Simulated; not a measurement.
Dynamic dipole polarisability and lines of the silicon ion Si4+, [Ne]. Calculated with a radial shooting solver on a logarithmic mesh with Libxc functionals: non-relativistic Kohn-Sham, exchange-only LDA, spin-unpolarised, spherical densities, point nucleus. Time-dependent linear response with the Hartree and adiabatic exchange-only LDA kernel, continuum included through the Sternheimer equations. Lines are the poles of the dipole polarisability below minus the highest occupied eigenvalue, found on a grid refined at the orbital gaps; the lowest seven at most are given, and weak or close lines can be missed. The first line takes the name of the lowest orbital gap if no other gap lies below it; otherwise a line is named after a gap within 0.6 % of it, if that gap stands alone.

photon energy (eV)  alpha (bohr^3)
0                           0.1732
7.209                       0.1736
21.626                      0.1772
36.043                      0.1840
50.461                      0.1984
64.878                      0.2227
79.296                      0.2687
93.713                      0.4520
108.13                      0.3708
122.55                     -0.4991
136.97                       1.624

Lines (eV, oscillator strength): 98.170 (12.63 nm, 2p-3s), f = 0.197; 119.68 (10.36 nm, unassigned), f = 0.792; 124.57 (9.953 nm, 2p-4s), f = 0.0304; 131.86 (9.403 nm, 2p-4d), f = 0.289; 137.21 (9.036 nm, unassigned), f = 0.141. Higher lines, where found, are left out when the end of the mesh affects them. Those listed give 44 % of the static polarisability (sum of f/w^2). Orbital energy gaps for comparison: 2p-3s 97.780 eV; 2p-3d 118.71 eV; 2p-4s 124.45 eV; 2p-4d 131.40 eV; 2p-5s 133.79 eV.

Run time: the calculation behind this took 2.9 s of wall time on one thread (processor not recorded).
